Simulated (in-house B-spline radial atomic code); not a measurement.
RPA and G0W0 for Mt IV (Mt3+), [Rn] 5f14 6d5 7s1, highest spin, as one setting changes: the radius of a hard wall (bohr). Start: PBE. A dash marks a level of low quasi-particle weight. Computed with an all-electron radial atomic-structure program (B-spline basis): all electrons, scalar-relativistic (spin-free one-electron X2C), finite nucleus, each spin shell either full or empty, empty states to l = 9 with an (l + 1/2)⁻⁴ tail; G0W0 by contour deformation at full frequency.

The configuration is carried over from the isoelectronic series.

Without the two-electron picture change, the correlation of inner shells comes somewhat too large for so heavy an element.

RPA overbinds a lone outer s electron by self-correlation, and G0W0 tends to as well.

| radius of a hard wall (bohr) | mean-field level (eV) | G0W0 level (eV) | RPA correlation (Eh) |
| --- | --- | --- | --- |
| 2 | 75.42 | 7s up 67.90 | -10.501 |
| 2.5 | ? | ? | ? |
| 3 | -21.227 | 7s up -27.818 | -10.387 |
| 3.5 | -30.19 | 7s up -36.38 | -10.372 |
| 4 | -33.68 | 7s up -39.55 | -10.364 |
| 5 | -35.56 | 7s up -41.08 | -10.356 |
| 6 | ? | ? | ? |
| 8 | -35.85 | 7s up -41.24 | -10.35 |
| 12 | -35.85 | 7s up -41.23 | -10.347 |

(1) What belongs in the row for 6?

(2) What belongs in the row for 2.5?

## Answers

(1) mean-field level (eV): -35.82; G0W0 level (eV): 7s up -41.23; RPA correlation (Eh): -10.353.

(2) mean-field level (eV): 3.051; G0W0 level (eV): 7s up -3.997; RPA correlation (Eh): -10.42.

Run times: 9 timed runs behind this took 9.2 to 14 s of wall time each (median 11 s), on one thread (processor not recorded).
